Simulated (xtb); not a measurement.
Someone meant to run GFN2-xTB run with xtb on CH₃S (SMILES C[S-]), charge -1, singlet, geometry from GFN2-xTB.

Here is a job for xtb.
```
$ xtb mol.xyz --gfn 2 --chrg -1 --uhf 0 --json

# file mol.xyz
4

C    -0.03158867    1.10849493    0.00618882
S     0.01982142   -0.69556393   -0.00388339
H    -1.06837494    1.46368151   -0.03291479
H     0.43481506    1.50121040    0.91770101
```

Output, abridged:

```
   ID    Z sym.   atoms
    1    6 C      1
    2   16 S      2
    3    1 H      3, 4

           -------------------------------------------------
          |                Calculation Setup                |
           -------------------------------------------------

           -------------------------------------------------
          |                 G F N 2 - x T B                 |
           -------------------------------------------------

          ...................................................
          :                      SETUP                      :
          :.................................................:
          :  # basis functions                  16          :
          :  # atomic orbitals                  15          :
          :  # shells                            7          :
          :  # electrons                        13          :
          :  max. iterations                   250          :
          :  Hamiltonian                  GFN2-xTB          :
          :  restarted?                      false          :
          :  GBSA solvation                  false          :
          :  PC potential                    false          :
          :  electronic temp.          300.0000000     K    :
          :  accuracy                    1.0000000          :
          :  -> integral cutoff          0.2500000E+02      :
          :  -> integral neglect         0.1000000E-07      :
          :  -> SCF convergence          0.1000000E-05 Eh   :
          :  -> wf. convergence          0.1000000E-03 e    :
          :  Broyden damping             0.4000000          :
          :  net charge                         -1          :
          :  unpaired electrons                  0          :
          ...................................................

 iter      E             dE          RMSdq      gap      omega  full diag
   1     -6.4525679 -0.645257E+01  0.745E+00    3.80       0.0  T
   2     -6.4886836 -0.361157E-01  0.597E+00    4.51       1.0  T
   3     -6.5661867 -0.775031E-01  0.227E+00    4.38       1.0  T
   4     -6.5708448 -0.465810E-02  0.583E-01    4.45       1.0  T
   5     -6.5712070 -0.362178E-03  0.385E-01    4.42       1.0  T
   6     -6.5713019 -0.949309E-04  0.110E-01    4.42       1.0  T
   7     -6.5713092 -0.729422E-05  0.308E-02    4.42       1.6  T
   8     -6.5713089  0.273788E-06  0.141E-02    4.42       3.6  T
   9     -6.5713093 -0.320761E-06  0.318E-03    4.42      15.7  T
[...]
         :: total energy              -6.531391770905 Eh    ::
[...]
        12                          0.2547162               6.9312
        13                          0.3968609              10.7991
        14                          0.4429801              12.0541
        15                          0.5541159              15.0783
      -------------------------------------------------------------
                  HL-Gap            0.1624978 Eh            4.4218 eV
             Fermi-level           -0.0486506 Eh           -1.3239 eV

     #   Z          covCN         q      C6AA      α(0)
     1   6 C        2.818    -0.082    30.028     8.979
     2  16 S        0.970    -0.751   174.286    22.329
     3   1 H        0.924    -0.084     5.031     3.508
     4   1 H        0.924    -0.084     5.031     3.508

 Mol. C6AA /au·bohr⁶  :        536.051605
 Mol. C8AA /au·bohr⁸  :      18876.802410
 Mol. α(0) /au        :         38.323100

Wiberg/Mayer (AO) data.
largest (>0.10) Wiberg bond orders for each atom

 ---------------------------------------------------------------------------
     #   Z sym  total        # sym  WBO       # sym  WBO       # sym  WBO
 ---------------------------------------------------------------------------
     1   6 C    3.462 --     2 S    1.502     4 H    0.980     3 H    0.980
     2  16 S    1.528 --     1 C    1.502
     3   1 H    0.993 --     1 C    0.980
     4   1 H    0.993 --     1 C    0.980
 ---------------------------------------------------------------------------

Topologies differ in total number of bonds
Writing topology from bond orders to xtbtopo.mol

molecular dipole:
                 x           y           z       tot (Debye)
 q only:        0.077       0.345      -0.136
   full:       -0.098       0.713       0.127       1.858
molecular quadrupole (traceless):
                xx          xy          yy          xz          yz          zz
 q only:        1.213       0.480      -2.646      -0.195      -0.612       1.434
  q+dip:        1.934      -0.089      -3.877      -0.028       0.369       1.943
   full:        1.565      -0.095      -3.357      -0.255       0.339       1.792

           -------------------------------------------------
          | TOTAL ENERGY               -6.531391770905 Eh   |
          | GRADIENT NORM               0.052992225032 Eh/α |
          | HOMO-LUMO GAP               4.421789907445 eV   |
           -------------------------------------------------

normal termination of xtb
```

**Question.** Find the mistake and give the fix.

**Answer.** The line of atom 5 (H) was lost. The run ends without an error, but with the wrong result: -6.53139 Eh against -7.10326 Eh for the correct input (358.9 kcal/mol). Signs: gap 4.42 eV in place of 4.31 eV; gradient norm 0.053 Eh/bohr in place of 0.000 Eh/bohr. Mend: put the missing hydrogen line back.
```diff
 # file mol.xyz
-4
+5
+H      0.50594923     1.51316136    -0.85978488
```
